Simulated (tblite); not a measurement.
All values are computed: GFN2-xTB (tblite) harmonic vibrations without scaling, gas phase. The method is semi-empirical: single wavenumbers can be off by several per cent or more. Modes of hydrogen on phosphorus and silicon can be 10 to 20 % off. One conformer each. Thermal functions are those of the rigid rotor and harmonic oscillator, without mixing of conformers.

Task: Order these by their ideal-gas entropy at 500 K and 1 bar, highest first (J/(mol K)).
A. `CNCC#C`
B. `FS(F)(F)(F)(F)F`
C. `C=C1[SiH2]N(C)C[C@@H]1CN`
D. `CC(C)P(=O)([O-])C(C)C`
E. `[SiH3][SiH2][C@H]1C=C[SiH2][SiH2]1`
F. `C(P)CP=C=O`

Result: E (581.7), D (560.2), C (544.3), F (452.8), A (382.3), B (376.6).

```
                            SMILES  atoms  mass (u)  symmetry number  modes under 300 cm⁻¹  ZPE (kJ/mol)  S translation (J/(mol K))  S rotation  S vibration      S     Cp
[SiH3][SiH2][C@H]1C=C[SiH2][SiH2]1     19    160.00                1                     6         318.7                      182.9       133.1        265.7  581.7  280.7
             CC(C)P(=O)([O-])C(C)C     23    149.07                2                    11         507.0                      182.0       123.8        254.4  560.2  277.5
          C=C1[SiH2]N(C)C[C@@H]1CN     23    142.09                1                     9         501.3                      181.4       129.9        233.0  544.3  279.4
                          O=C=PCCP     12    119.99                1                     5         212.4                      179.3       124.7        148.8  452.8  163.9
                            C#CCNC     12     69.06                1                     4         261.0                      172.4       113.4         96.5  382.3  141.5
                   FS(F)(F)(F)(F)F      7    145.96               24                     3          44.5                      181.8        94.1        100.7  376.6  137.4
```

Entropies and Cp are for 500 K and 1 bar.

Timing: 4 of the runs behind this (GFN2-xTB harmonic vibrations; inputs of 12 to 23 atoms) took 0.33 to 1.8 s of wall time each, on one thread of Arm Neoverse N1 or Arm Neoverse V1. The hosts were shared, so the times are rough.
